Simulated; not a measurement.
Species: C4H11ClSi, net charge 0, singlet state. 
Geometry from a B3LYP-D3(BJ)/def2-TZVP optimisation:
SMILES: C(C(C)C)[SiH2]Cl
```xyz
17

C     -2.0460     0.6285    -0.4739
C     -1.3294    -0.6487    -0.0352
C     -2.3347    -1.7047     0.4266
C     -0.2901    -0.3764     1.0660
Si     1.1027     0.7992     0.6489
Cl     1.9803     0.2274    -1.1454
H     -2.7965     0.4098    -1.2354
H     -1.3550     1.3612    -0.8940
H     -2.5560     1.0976     0.3723
H     -0.7955    -1.0493    -0.9025
H     -1.8327    -2.6310     0.7130
H     -2.8996    -1.3487     1.2926
H     -3.0496    -1.9394    -0.3649
H     -0.7907     0.0262     1.9566
H      0.1699    -1.3190     1.3798
H      2.1521     0.7502     1.6894
H      0.6518     2.1959     0.4790
```
Charge 0, spin multiplicity 1.

Basis-set convergence of Hartree-Fock and MP2 correlation energies (hartree) with the program. Valence correlation only, unless marked. Spin-orbit coupling is left out. Non-relativistic.

```json
[
 {"basis": "aug-cc-pV(D+d)Z", "functions": "255", "E(HF)": "-906.40106", "E(corr, MP2)": "-0.86184"},
 {"basis": "aug-cc-pV(T+d)Z", "functions": "547", "E(HF)": "[?]", "E(corr, MP2)": "[?]"}
]
```

Complete the blanks.


- aug-cc-pV(T+d)Z, E(HF): -906.46687
- aug-cc-pV(T+d)Z, E(corr, MP2): -1.04243
